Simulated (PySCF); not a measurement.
# Curvature of the energy in the electron number along the 6p block

Calculated with PySCF 2.14, in aug-cc-pVTZ-PP with ECP60MDF, ECP: one orbital is emptied in steps, and each cell gives the departure of E from the straight line at half an electron, in eV (from a cubic fit). The exact functional gives zero.

```json
{"species": "Tl", "orbital": "6p alpha", "LDA": "-0.73", "PBE": "-0.70", "r2SCAN": "-0.64", "PBE0": "-0.51", "BHandHLYP": "-0.35", "LC-wPBE": "0.02", "UHF": "0.05"}
{"species": "Pb", "orbital": "6p alpha", "LDA": "-0.81", "PBE": "-0.78", "r2SCAN": "-0.71", "PBE0": "-0.56", "BHandHLYP": "-0.37", "LC-wPBE": "0.01", "UHF": "0.09"}
{"species": "Po", "orbital": "6p beta", "LDA": "-0.88", "PBE": "-0.84", "r2SCAN": "-0.75", "PBE0": "-0.59", "BHandHLYP": "-0.39", "LC-wPBE": "0.03", "UHF": "0.16"}
{"species": "At", "orbital": "6p beta", "LDA": "-0.95", "PBE": "-0.91", "r2SCAN": "-0.82", "PBE0": "-0.64", "BHandHLYP": "-0.41", "LC-wPBE": "0.01", "UHF": "0.18"}
{"species": "Rn", "orbital": "6p beta", "LDA": "-1.02", "PBE": "-0.98", "r2SCAN": "-0.89", "PBE0": "-0.69", "BHandHLYP": "-0.42", "LC-wPBE": "-0.02", "UHF": "0.20"}
```

Problem. Estimate the missing row, Bi.

Solution. The calculation gives LDA -0.89; PBE -0.86; r2SCAN -0.79; PBE0 -0.61; BHandHLYP -0.40; LC-wPBE 0.00; UHF 0.11.

Problem. How does the mean departure depend on the functional?

Solution. LDA -0.88 eV; PBE -0.84 eV; r2SCAN -0.77 eV; PBE0 -0.60 eV; BHandHLYP -0.39 eV; LC-wPBE 0.01 eV; UHF 0.13 eV. Semilocal functionals are convex (delocalisation error), Hartree-Fock is concave or straight, and exact exchange removes curvature roughly in proportion to its share, so among the functionals the range-separated hybrids usually come closest to zero.

No spin-orbit coupling is included.

Run times: 35 of the runs behind this (PySCF) took 0.43 to 16 s of wall time each (median 5 s), on one thread of various Arm Neoverse and Intel Xeon processors. The hosts were shared with other jobs, which can slow a run.
